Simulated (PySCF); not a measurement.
**A series of derivatives of C1CC(N2CC2)[SiH2]1**

Parent skeleton `[CH2:1]1[CH2:2][CH:3]([N:4]2[CH2:5][CH2:6]2)[SiH2:7]1`; one hydrogen on atom 3 is replaced by X. Hydrogens on one atom are averaged.

Method: shieldings: GIAO PBE0/pcSseg-1, geometry from GFN2-xTB, in PySCF (non-relativistic, isolated molecule, one conformer, one averaged value for each set of equivalent atoms).

References, each an isolated molecule treated in the same way: ¹³C (σref 186.93), ²⁹Si (σref 349.16), ¹H (σref 31.72) against TMS; ¹⁵N (σref 267.73) against NH3.

(1) Give δ (ppm) for X = CHF2, ethynyl, CH2NH2, vinyl, CH2SiH3, propynyl.

(2) Which position responds most, and to which substituents?

Answers

(1) 
```tsv
X	SMILES	C1	C2	C3	N4	C5/C6	Si7	H(C1)	H(C2)	H(C5)/H(C6)
CHF2	FC(F)[C@@]1(N2CC2)CC[SiH2]1	4.2	17.8	65.3	33.3	21.2	-29.7	1.22	1.56	1.44
ethynyl	C#C[C@]1(N2CC2)CC[SiH2]1	5.7	37.7	53.5	37.6	24.0	-24.9	1.67	2.50	1.60
CH2NH2	NC[C@]1(N2CC2)CC[SiH2]1	2.7	21.4	67.6	38.3	21.0	-31.4	0.94	1.51	1.32
vinyl	C=C[C@@]1(N2CC2)CC[SiH2]1	2.1	23.0	65.0	42.8	21.7	-18.7	1.18	1.70	1.38
CH2SiH3	[SiH3]C[C@@]1(N2CC2)CC[SiH2]1	3.8	43.1	61.7	43.9	22.0	-34.9	1.51	2.21	1.49
propynyl	CC#C[C@]1(N2CC2)CC[SiH2]1	5.5	38.0	54.3	39.1	23.7	-26.3	1.62	2.42	1.52
```

(2) C2: from 17.8 ppm with CHF2 to 43.1 ppm with CH2SiH3.

Experimental scales use liquid or dissolved standards, which lie at an offset from isolated NH3 (liquid NH3: subtract about 20 ppm).

Cost: 6 timed runs behind this (PBE0/pcSseg-1 NMR shielding; inputs of 20 to 24 atoms) took 52 s to 2 min of wall time each (median 92 s), on one thread of various Arm Neoverse processors. The hosts were shared, so the times are rough.
